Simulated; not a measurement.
`[OH][SnH]([Cl])[SiH2]F` + `BC(=C)O` → `BC(=C)O[SiH2]F` + `[OH][SnH2][Cl]`  (cleavage of the Si–Sn bond)

Computed with an electronic-structure code on PBE0-D4/def2-TZVP structures; ΔE is electronic, products minus reactants. CCSD(T)/CBS is the MP2 limit (def2-TZVPP, def2-QZVPP) plus CCSD(T) − MP2 in def2-TZVPP, frozen cores. Functionals use def2-TZVPP. def2 core potentials past Kr. For Sn outer-core shells are correlated without core-valence functions, which leaves a few kJ/mol of doubt a bond. One conformer a species, not always the lowest.

```
    level  ΔE (kJ/mol)
r2SCAN-D4        -76.3
  ωB97X-V        -81.8
```

Q: What does CCSD(T)/CBS give? (An estimate is asked.)

A: The calculation gave: -80.8 kJ/mol. The listed levels differ from it by 4.5, -1.0 kJ/mol.

Largest T1 diagnostic among the species: 0.013.

In def2-TZVPP, CCSD(T) changes the Hartree–Fock value by +16.2 kJ/mol (the triples alone add +2.4 kJ/mol) and MP2 changes it by +14.3 kJ/mol. From PBE to PBE0 (25 % exact exchange), in def2-TZVPP and without D4, ΔE moves by −11.0 kJ/mol.

CCSD(T)/CBS has its own doubt, a few kJ/mol and more with outer-core shells, so smaller differences from it don't rank the levels.

Wall times of runs on species here (6 to 12 atoms): PBE0-D4/def2-TZVPP single point (4 runs), 1.9 to 15 s each on 2 to 4 threads; PBE0-D4/def2-TZVP vibrational analysis (2 runs), 67 s to 6.5 min each on 2 threads. They ran on Arm Neoverse V2 or Intel Xeon at 2.5 GHz (where recorded). Some hosts were shared, so the times are rough. The program was a development build.
